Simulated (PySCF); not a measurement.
# How methods differ on the excitation energy of Th²⁺

Th²⁺ [Rn] 5f1 6d1 (high-spin determinant) → Th²⁺ [Rn] 5f1 7p1 (high-spin determinant), as a difference of total energies. Calculation: PySCF 2.14, in cc-pVDZ-X2C; the spin-free X2C one-electron Hamiltonian (Gaussian nucleus). The calculations carry no spin-orbit coupling.

```csv
method,excitation energy (cm⁻¹)
LDA,34166
r2SCAN,36124
```

A first-order spin-orbit estimate (lowest level to lowest level, LS coupling) adds -0.084 eV.

The basis was made for the ground configuration and has no added diffuse functions, so the excitation energy can come out too high.

One determinant can mix LS terms or lose the atom's symmetry, so its energy needn't be that of a pure term.
